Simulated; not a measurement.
Q: The mean radii <r> (bohr) of the occupied orbitals of an atom or ion are listed with their occupations. All-electron calculation, scalar-relativistic Kohn-Sham, SCAN, spin-polarised, spherical densities, finite nucleus; meta-GGA in the generalised Kohn-Sham scheme; Fermi nuclear charge, rms radius of each element as measured or else 0.836 A^(1/3) + 0.57 fm. Program: a radial shooting solver on a logarithmic mesh with Libxc functionals.

| orbital | occ. | <r> |
|---|---|---|
| 1s down | 1 | 0.01200 |
| 1s up | 1 | 0.01200 |
| 2s up | 1 | 0.05030 |
| 2s down | 1 | 0.05030 |
| 2p up | 3 | 0.04810 |
| 2p down | 3 | 0.04810 |
| 3s up | 1 | 0.1300 |
| 3s down | 1 | 0.1300 |
| 3p up | 3 | 0.1363 |
| 3p down | 3 | 0.1363 |
| 3d up | 5 | 0.1247 |
| 3d down | 5 | 0.1247 |
| 4s up | 1 | 0.2793 |
| 4s down | 1 | 0.2793 |
| 4p up | 3 | 0.3044 |
| 4p down | 3 | 0.3044 |
| 4d up | 5 | 0.3148 |
| 4d down | 5 | 0.3147 |
| 4f up | 7 | 0.3048 |
| 4f down | 7 | 0.3047 |
| 5s up | 1 | 0.5679 |
| 5s down | 1 | 0.5672 |
| 5p up | 3 | 0.6425 |
| 5p down | 3 | 0.6420 |
| 5d up | 5 | 0.7401 |
| 5d down | 5 | 0.7408 |
| 6s up | 1 | 1.245 |
| 6s down | 1 | 1.246 |
| 6p up | 3 | 1.552 |
| 6p down | 3 | 1.558 |
| 5f up | 7 | 1.054 |
| 5f down | 4 | 1.067 |

Name the element and its charge. Open shells, if any, are filled with parallel spins first.

A: Z = 100, fermium, charge +3: Fm3+ in [Rn] 5f11. The 1s radius gives Z: for a bare nucleus <r> = (2 gamma + 1)/(2Z) with gamma = sqrt(1 - (Z/c)^2), 0.01184 bohr for Z = 100, and screening makes it slightly larger (0.01200 here). The occupations add up to 97, and the charge is Z minus that.

Time and hardware: the run behind this took 0.49 s (wall time) on one thread (processor not recorded).
